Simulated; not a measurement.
TiCp2(SMe)2 (C12H16S2Ti). Total charge 0; singlet. Geometry PBE-D4/def2-SVP.

```tsv
atom	x (Å)	y (Å)	z (Å)
C1	2.722	0.316	-0.314
C2	2.232	1.649	-0.200
C3	1.528	1.961	-1.401
C4	1.546	0.811	-2.234
C5	2.291	-0.209	-1.560
C6	-0.568	2.170	0.860
C7	-0.831	1.047	1.680
C8	-1.728	0.185	0.970
C9	-2.021	0.788	-0.282
C10	-1.283	1.999	-0.369
C11	-1.682	-2.396	-1.167
C12	-0.125	-2.046	2.504
S13	-0.484	-1.261	-1.941
S14	1.081	-1.431	1.272
Ti15	0.317	0.248	-0.253
H16	3.308	-0.218	0.443
H17	2.400	2.319	0.651
H18	1.055	2.920	-1.639
H19	1.070	0.716	-3.217
H20	2.466	-1.226	-1.929
H21	0.079	3.017	1.116
H22	-0.412	0.869	2.676
H23	-2.135	-0.763	1.336
H24	-2.669	0.382	-1.065
H25	-1.296	2.694	-1.217
H26	-1.194	-2.928	-0.325
H27	-1.990	-3.139	-1.930
H28	-2.596	-1.887	-0.795
H29	0.401	-2.808	3.112
H30	-1.003	-2.530	2.031
H31	-0.478	-1.247	3.188
```

Single mean-field runs in def2-TZVP are fitted with def2-universal-jkfit. Another isomer (singlet) lies 0.66 eV lower at PBE0-D4/def2-TZVP; other spin states weren't run for this one.

Q: Estimate the orbital energies around the gap (eV) with HF/STO-3G, PBE-D4/def2-SVP, PBE-D4/def2-TZVP, r2SCAN-D4/def2-TZVP, BHLYP-D4/def2-TZVP.

A: 
| orbital | HF/STO-3G | PBE-D4/def2-SVP | PBE-D4/def2-TZVP | r2SCAN-D4/def2-TZVP | BHLYP-D4/def2-TZVP |
| --- | --- | --- | --- | --- | --- |
| HOMO−13 | -13.42 | -9.39 | -9.44 | -9.81 | -12.45 |
| HOMO−12 | -13.38 | -9.36 | -9.40 | -9.77 | -12.39 |
| HOMO−11 | -13.35 | -9.31 | -9.35 | -9.71 | -12.33 |
| HOMO−10 | -13.29 | -9.25 | -9.29 | -9.65 | -12.23 |
| HOMO−9 | -10.37 | -8.50 | -8.54 | -8.85 | -10.93 |
| HOMO−8 | -10.11 | -8.23 | -8.28 | -8.58 | -10.63 |
| HOMO−7 | -8.74 | -6.73 | -6.78 | -6.97 | -8.80 |
| HOMO−6 | -8.64 | -6.62 | -6.67 | -6.88 | -8.72 |
| HOMO−5 | -7.84 | -6.38 | -6.43 | -6.63 | -8.44 |
| HOMO−4 | -7.56 | -6.19 | -6.25 | -6.44 | -8.21 |
| HOMO−3 | -6.88 | -5.76 | -5.88 | -6.11 | -8.04 |
| HOMO−2 | -6.26 | -5.51 | -5.62 | -5.83 | -7.64 |
| HOMO−1 | -5.79 | -5.28 | -5.40 | -5.58 | -7.28 |
| HOMO | -4.91 | -4.39 | -4.53 | -4.71 | -6.37 |
| LUMO | 6.29 | -2.59 | -2.70 | -2.64 | -0.75 |
| LUMO+1 | 7.17 | -1.78 | -1.87 | -1.77 | 0.05 |
| LUMO+2 | 8.08 | -1.48 | -1.56 | -1.48 | 0.22 |
| LUMO+3 | 8.35 | -1.45 | -1.55 | -1.46 | 0.41 |
| LUMO+4 | 9.34 | -1.22 | -1.33 | -1.23 | 0.57 |
| LUMO+5 | 9.58 | -0.07 | -0.30 | 0.13 | 1.01 |

Run times: 5 timed runs behind this (inputs of 31 atoms) needed 1.6 to 4.9 s of wall time each (median 3.8 s), on one NVIDIA H100 GPU, with 2 threads of AMD EPYC 7R13. Of these: PBE-D4/def2-SVP single point, 2.2 s; BHLYP-D4/def2-TZVP single point, 3.8 s; r2SCAN-D4/def2-TZVP single point, 4.1 s; PBE-D4/def2-TZVP single point, 4.9 s. Launch command: `dft run in.yaml --threads 2 --pin off --events-out ev --progress --plain --max-ram 22528MiB --backend cuda --devices 0, --max-vram 18GiB`. The times give a sense of scale, and aren't a controlled comparison. The hosts and some GPUs were shared, and the program was a development build.
